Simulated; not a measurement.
Computed with an electronic-structure code on PBE0-D4/def2-TZVP structures; ΔE is electronic, products minus reactants. CCSD(T)/CBS adds triple-zeta CCSD(T) − MP2 to the extrapolated MP2 energy (def2 sets, frozen cores). This one scheme is used for every species. Functionals use def2-TZVPP. Elements past krypton have def2 core potentials. For I outer-core shells are correlated without core-valence functions, which leaves a few kJ/mol of doubt a bond. Each species was taken in one conformer, which may not be the lowest.

Consider the ligand exchange at the Si–I bond: `CO[SiH](Cl)I` + HCl → `CO[SiH](Cl)Cl` + HI.

```csv
level,ΔE (eV)
ωB97M-V,-0.30
CCSD/CBS(def2),-0.24
```

Q: What does CCSD(T)/CBS give? (Best estimate.)

A: Computed: -0.23 eV. The listed levels differ from it by -0.07, -0.01 eV.

Q: What do rigid-rotor, harmonic-oscillator terms from PBE0-D4/def2-TZVP frequencies (298.15 K, 1 bar) make of the CCSD(T)/CBS value? (An estimate is asked.)

A: The calculation gave: ΔZPE = -0.01 eV, ΔH = -0.25 eV, ΔS = -4 J/(mol·K), ΔG = -0.24 eV.

Largest T1 diagnostic among the species: 0.010.

In def2-TZVPP, CCSD(T) changes the Hartree–Fock value by +0.07 eV (the triples alone add +0.01 eV) and MP2 changes it by +0.12 eV. Leaving LDA and LC-ωPBE aside and taking each functional with its dispersion term where it has one, the values, not all of them listed here, spread over 0.11 eV, from B97M-V to PBE-D4. At CCSD(T), def2-SVP lies −0.12 eV from the extrapolated value and def2-TZVPP −0.06 eV.

CCSD(T)/CBS has its own doubt, a few kJ/mol and more with outer-core shells, so smaller differences from it don't rank the levels.

Wall-clock times of runs on species here (2 to 9 atoms): PBE-D4/def2-TZVPP single point (4 runs), 0.25 to 4.7 s each; CCSD(T)/def2-SVP single point (4 runs), 0.1 to 14 s each; PBE0-D4/def2-TZVP relaxation (4 runs), 0.65 to 96 s each; PBE0-D4/def2-TZVP vibrational analysis (4 runs), 1.5 s to 4.9 min each. They ran on 2 to 4 threads of Arm Neoverse V1 (where recorded). Some hosts were shared, and the program was a development build.
